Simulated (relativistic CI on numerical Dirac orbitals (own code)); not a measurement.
**Forbidden transitions in Pa81+**

These numbers are calculated, not measured: Dirac-Coulomb-Breit CI, separate exchange-only KLI orbitals for each configuration, a model potential for QED, unscaled Slater integrals (own radial code, finite nucleus).

CI space (outside the closed core 1s2): 2s2 2p6, 2s2 2p5 3s, 2s2 2p5 3p, 2s2 2p5 3d, 2s 2p6 3s, 2s 2p6 3p, 2s 2p6 3d, 2s2 2p5 4s, 2s2 2p5 4p, 2s2 2p5 4d, 2s2 2p5 4f, 2s2 2p4 3s2, 2s2 2p4 3s 3p, 2s2 2p4 3s 3d, 2s2 2p4 3p2, 2s 2p6 4s. Levels of other configurations are missing.

| λ vac (Å) | Lower | Upper | Type | A (s⁻¹) | E lower (Ry) | E upper (Ry) |
| --- | --- | --- | --- | --- | --- | --- |
| 0.5495 | 2s2 2p6 1S_0 [1] | 2s2 2p5 4f 3F_2 [75] | E2 | 1.65e+13 | 0.00 | 1658.46 |
| 0.6560 | 2s2 2p6 1S_0 [1] | 2s2 2p5 4f 1D_2 [59] | E2 | 2.32e+13 | 0.00 | 1389.12 |
| 0.6638 | 2s2 2p6 1S_0 [1] | 2s 2p6 3d 1D_2 [45] | E2 | 5.28e+13 | 0.00 | 1372.76 |
| 0.6653 | 2s2 2p6 1S_0 [1] | 2s2 2p5 4p 3P_2 [42] | E2 | 3.08e+12 | 0.00 | 1369.81 |
| 0.6723 | 2s2 2p6 1S_0 [1] | 2s 2p6 3d 3D_2 [39] | E2 | 2.61e+13 | 0.00 | 1355.39 |
| 0.6895 | 2s2 2p6 1S_0 [1] | 2s2 2p5 3d 3P°_2 [30] | M2 | 2.65e+11 | 0.00 | 1321.67 |
| 0.7069 | 2s2 2p6 1S_0 [1] | 2s2 2p5 3p 3D_2 [26] | E2 | 4.34e+12 | 0.00 | 1289.07 |
| 0.8683 | 2s2 2p6 1S_0 [1] | 2s2 2p5 3d 1D°_2 [15] | M2 | 7.12e+11 | 0.00 | 1049.47 |
| 0.8953 | 2s2 2p6 1S_0 [1] | 2s2 2p5 3p 3P_2 [8] | E2 | 3.42e+12 | 0.00 | 1017.79 |
| 0.9689 | 2s2 2p6 1S_0 [1] | 2s2 2p5 3p 3D_2 [5] | E2 | 3.31e+12 | 0.00 | 940.55 |
| 0.9689 | 2s2 2p6 1S_0 [1] | 2s2 2p5 3p 3P_1 [4] | M1 | 3.02e+11 | 0.00 | 940.52 |
| 3.2930 | 2s2 2p5 3p 3P_1 [4] | 2s2 2p5 3p 3P_0 [21] | M1 | 4.37e+11 | 940.52 | 1217.25 |
| 3.3351 | 2s2 2p5 3d 3F°_4 [14] | 2s2 2p5 3d 3F°_3 [31] | M1 | 2.80e+11 | 1048.69 | 1321.93 |
| 3.3467 | 2s2 2p5 3d 3F°_3 [11] | 2s2 2p5 3d 3F°_2 [28] | M1 | 3.03e+11 | 1032.50 | 1304.79 |
| 3.3477 | 2s2 2p5 3d 1D°_2 [15] | 2s2 2p5 3d 3P°_2 [30] | M1 | 1.67e+11 | 1049.47 | 1321.67 |
| 3.3560 | 2s2 2p5 3d 3D°_3 [16] | 2s2 2p5 3d 3F°_3 [31] | M1 | 1.20e+11 | 1050.40 | 1321.93 |
| 3.3571 | 2s2 2p5 3p 3D_2 [5] | 2s2 2p5 3p 3D_1 [20] | M1 | 3.58e+11 | 940.55 | 1212.00 |
| 3.3582 | 2s2 2p5 3s 1P°_1 [3] | 2s2 2p5 3s 3P°_0 [18] | M1 | 4.31e+11 | 925.88 | 1197.23 |
| 3.3592 | 2s2 2p5 3d 3D°_3 [16] | 2s2 2p5 3d 3P°_2 [30] | M1 | 1.34e+11 | 1050.40 | 1321.67 |
| 3.3918 | 2s2 2p5 3d 1P°_1 [17] | 2s2 2p5 3d 3P°_2 [30] | M1 | 1.26e+11 | 1053.00 | 1321.67 |

Terms are leading LS components. Brackets give the number of a level in order of energy, since labels repeat. The list gives strong lines, with weight on those to low levels, among the lowest 77 of 231 levels, so that lines to higher ones, which can be the strongest, are missing. Levels whose partners in the same complex of configurations lie outside the list can be far off, and so can their lines. Rates are taken at the computed energies, electric ones in the length gauge.

At this charge energies of transitions that change n are usually good to better than 1 %, and those within a shell (Δn = 0) to a few per cent.

LS names give the leading component of a level, which can be under half, so a name can repeat, a term be missing and a line seem to break the LS rules.

The run behind this took 0.72 s on one thread (processor not recorded).
